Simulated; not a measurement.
Ru+, configuration [Kr] 4d7.

Method: Dirac Kohn-Sham, PBE, spin-unpolarised, spherical densities, point nucleus; open shells are shared between the two j in proportion to 2j + 1; speed of light set to 685.18 atomic units (5 times the physical value, a model run); computed with a radial shooting solver on a logarithmic mesh with Libxc functionals.

Energy parts (eV):
| part | energy |
|---|---|
| total | -120989.478 |
| kinetic | 121118.662 |
| electron-nucleus | -287930.332 |
| Hartree | 49378.864 |
| exchange-correlation | -3556.672 |

Orbitals (lengths in bohr, moments of r in powers of bohr; r(90%) holds 90 % of the orbital's charge):
| orbital | occ. | eigenvalue (eV) | <r> | <1/r> | r(90%) |
|---|---|---|---|---|---|
| 1s1/2 | 2 | -21361.48 | 0.03458 | 43.57 | 0.0615 |
| 2s1/2 | 2 | -3023.280 | 0.1507 | 9.862 | 0.232 |
| 2p1/2 | 2 | -2797.499 | 0.1289 | 9.859 | 0.209 |
| 2p3/2 | 4 | -2792.567 | 0.1291 | 9.839 | 0.210 |
| 3s1/2 | 2 | -536.1922 | 0.4144 | 3.456 | 0.610 |
| 3p1/2 | 2 | -447.6515 | 0.4078 | 3.367 | 0.614 |
| 3p3/2 | 4 | -446.8204 | 0.4082 | 3.362 | 0.615 |
| 3d3/2 | 4 | -284.1964 | 0.3836 | 3.194 | 0.609 |
| 3d5/2 | 6 | -284.0225 | 0.3837 | 3.193 | 0.610 |
| 4s1/2 | 2 | -78.9440 | 1.048 | 1.299 | 1.52 |
| 4p1/2 | 2 | -52.6891 | 1.140 | 1.181 | 1.69 |
| 4p3/2 | 4 | -52.5634 | 1.142 | 1.179 | 1.69 |
| 4d3/2 | 2.8 | -12.7237 | 1.625 | 0.8338 | 2.63 |
| 4d5/2 | 4.2 | -12.7102 | 1.626 | 0.8333 | 2.63 |
| 5s1/2 | 0 | -9.9486 | 3.163 | 0.4017 | 4.67 |
| 5p1/2 | 0 | -5.9828 | 4.003 | 0.3132 | 5.97 |
| 5p3/2 | 0 | -5.9752 | 4.007 | 0.3128 | 5.97 |

The highest occupied level is 4d5/2 at -12.710 eV. The density falls to 0.001 e/bohr^3 at r = 3.81 bohr.

The run behind this took 0.14 s of wall time on one thread (processor not recorded).
